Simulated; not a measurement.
All-electron atom: Pa4+ in [Xe] 4f14 5d10 5f1.25 6s1.75 6p6 (fractional occupations, a model configuration).

All-electron calculation, scalar-relativistic Kohn-Sham, exchange-only B88, spin-polarised, spherical densities, finite nucleus; open shells are filled with parallel spins first (spin-orbit coupling, left out, can overturn this in heavy ions); Fermi nuclear charge, rms radius 5.6995 fm. Program: a radial shooting solver on a logarithmic mesh with Libxc functionals.

Energy parts (eV):
total: -739718.18
kinetic: 865164.80
electron-nucleus: -1865113.68
Hartree: 272684.15
exchange: -12453.44

Orbitals (lengths in bohr, moments of r in powers of bohr; <r^-3> diverges for s and p1/2):
orbital  occ.  eigenvalue (eV)  <r^-3>
1s up       1        -112934.5       -
1s down     1        -112934.5       -
2s up       1        -21060.21       -
2s down     1        -21060.20       -
2p up       3        -17580.40   45350
2p down     3        -17580.39   45350
3s up       1        -5324.349       -
3s down     1        -5324.225       -
3p up       3        -4355.029   10950
3p down     3        -4354.901   10950
3d up       5        -3496.633    1229
3d down     5        -3496.532    1230
4s up       1        -1373.425       -
4s down     1        -1373.331       -
4p up       3        -1056.438    2861
4p down     3        -1056.355    2861
4d up       5        -731.5921   291.9
4d down     5        -731.5006   291.9
4f up       7        -385.4967   64.76
4f down     7        -385.3628   64.76
5s up       1        -330.8162       -
5s down     1        -330.3580       -
5p up       3        -233.4423   666.1
5p down     3        -232.8181   668.2
5d up       5        -129.4703   54.97
5d down     5        -128.6207   55.28
5f up    1.25         -37.0099   5.549
5f down     0         -35.9821   5.536
6s up       1         -80.4580       -
6s down  0.75         -79.3357       -
6p up       3         -55.8258   120.4
6p down     3         -54.9112   118.3
6d up       0         -31.4076   7.204
6d down     0         -30.8884   6.941
7s up       0         -29.2725       -
7s down     0         -28.9775       -

The highest occupied level is 5f up at -37.010 eV. Summed over all electrons, <r^2> = 47.72 bohr^2, which gives a Langevin (diamagnetic) susceptibility term of -37.8 x 10^-6 cm^3/mol. The density falls to 0.001 e/bohr^3 at r = 3.49 bohr. Spin moment in Bohr magnetons: 1.5. The electron density at the nucleus is 6.3e+06 e/bohr^3 (large components only). The spin density at the nucleus is 326.2 e/bohr^3 (1s 0.9, 2s 0.0, 3s -2.3, 4s 2.3, 5s -12.7, 6s 338.0).

Cost: the calculation behind this took 0.29 s (wall time) on one thread (processor not recorded).
